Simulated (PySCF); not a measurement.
Compound: Ni(PH3)3(CO), CH9NiOP3 (singlet state).
Geometry (PBE0-D3(BJ)/def2-SVP, Å), atoms numbered from 1 in this order:
```xyz
15
CH9NiOP3 angstrom
Ni    -0.269   -0.412   -0.164
P     -0.184   -0.333    1.980
H      0.483    0.712    2.693
H      0.421   -1.382    2.737
H     -1.362   -0.277    2.785
P      1.767   -0.371   -0.835
H      2.653   -1.458   -0.568
H      2.708    0.632   -0.443
H      2.096   -0.292   -2.222
P     -1.158    1.431   -0.810
H     -2.518    1.752   -0.515
H     -1.261    1.764   -2.195
H     -0.660    2.716   -0.428
C     -1.107   -1.816   -0.775
O     -1.643   -2.743   -1.196
```

Level of theory: PBE0-D3(BJ)/def2-SVP geometry optimisation, gas phase in PySCF 2.14.0.

(1) Which atoms are bound to Ni1, and at what distances?

(2) List the angles at Ni1.

(3) What is the shape at Ni1?

(4) What are the other bond lengths?

(5) Give some angles away from the centre.

Answers

(1) 4 atoms: C14 1.745 Å, P6 2.144 Å, P10 2.146 Å, P2 2.147 Å. The nearest atom not counted as bound is O15, at 2.90 Å.

(2) 
| angle | degrees | distance of the outer atoms (Å) |
| --- | --- | --- |
| P2–Ni1–C14 | 113.5 | 3.26 |
| P10–Ni1–C14 | 112.7 | 3.25 |
| P6–Ni1–C14 | 111.2 | 3.22 |
| P2–Ni1–P10 | 106.6 | 3.44 |
| P6–Ni1–P10 | 106.4 | 3.44 |
| P2–Ni1–P6 | 105.9 | 3.42 |

(3) Distorted tetrahedral: angles from 105.9° to 113.5°; τ4 = (360° − α − β)/141° = 0.95 with α and β the two widest (0 for a square, 1 for a tetrahedron).

(4) P2–H3 and 8 like bonds 1.429 Å; C14–O15 1.150 Å.

(5) Ni1–C14–O15 178.8°.

Point group: near C3v, missed by 0.13 Å at most; the miss may be what the optimiser left on a soft mode. Charge 0, singlet. No PBE0-D3(BJ)/def2-SVP frequencies stand behind this structure, so it isn't proved a minimum.

Timing: the PBE0-D3(BJ)/def2-SVP geometry optimisation behind this (15 atoms in its input) took 2.2 min of wall time on one thread of Arm Neoverse V2, with a peak memory of 0.67 GiB. The host was shared, so the time is rough.
